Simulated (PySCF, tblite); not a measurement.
Isomers of C3H10O2Si2, one GFN2-xTB conformer each. Single-point energies are computed at PBE0/pcSseg-1 (PySCF, gas phase, no added dispersion term), electronic only.

| SMILES | GFN2-xTB relative energy (kcal/mol) |
| --- | --- |
| CO[SiH2]O/C=C/[SiH3] | 0.0 |
| COC[SiH2][SiH2]C=O | 87.3 |

Conformers: `[CH3:1][O:2][SiH2:3][O:4]/[CH:5]=[CH:6]/[SiH3:7]` with C1–O2–Si3–O4 57°, O2–Si3–O4–C5 177°, Si3–O4–C5–C6 -178°; `[CH3:1][O:2][CH2:3][SiH2:4][SiH2:5][CH:6]=[O:7]` with C1–O2–C3–Si4 -174°, O2–C3–Si4–Si5 34°, C3–Si4–Si5–C6 24°, Si4–Si5–C6–O7 52°.

**Question.** What does PBE0/pcSseg-1 give for the same structures?

**Answer.** 
```json
{"SMILES": "CO[SiH2]O/C=C/[SiH3]", "PBE0/pcSseg-1 E (Eh)": "-849.19199", "PBE0/pcSseg-1 (kcal/mol)": "0.0", "GFN2-xTB (kcal/mol)": "0.0", "point group": "C1"}
{"SMILES": "COC[SiH2][SiH2]C=O", "PBE0/pcSseg-1 E (Eh)": "-849.11670", "PBE0/pcSseg-1 (kcal/mol)": "47.2", "GFN2-xTB (kcal/mol)": "87.3", "point group": "C1"}
```

Both levels put the same isomer lowest. As drawn, the lower has an Si–O bond and a C=C bond outside aromatic rings, which the higher lacks; the higher has a C=O bond and an Si–Si bond, which the lower lacks.

**Question.** Which frontier levels, dipoles and rotational constants go with these structures?

**Answer.** 
```json
{"SMILES": "CO[SiH2]O/C=C/[SiH3]", "HOMO (eV, PBE0/pcSseg-1)": "-7.07", "LUMO (eV)": "0.09", "dipole (D)": "1.32", "A, B, C (MHz)": "6387, 549.6, 517.2"}
{"SMILES": "COC[SiH2][SiH2]C=O", "HOMO (eV, PBE0/pcSseg-1)": "-6.68", "LUMO (eV)": "-1.08", "dipole (D)": "1.89", "A, B, C (MHz)": "1913, 1626, 1112"}
```

**Question.** What happens when harmonic zero-point energies from GFN2-xTB frequencies are added?

**Answer.** 
```tsv
SMILES	ZPE (kcal/mol)	electronic (kcal/mol)	with ZPE (kcal/mol)
CO[SiH2]O/C=C/[SiH3]	73.8	0.0	0.0
COC[SiH2][SiH2]C=O	74.3	47.2	47.7
```

The zero-point energies span 0.5 kcal/mol. The order is unchanged.

Wall-clock times with 17 atoms in the input: PBE0/pcSseg-1 NMR shielding in PySCF (2 runs), 36 to 45 s each. They ran on one thread of Arm Neoverse N1 or Arm Neoverse V2. The times give a sense of scale. The hosts were shared, so the times are rough.
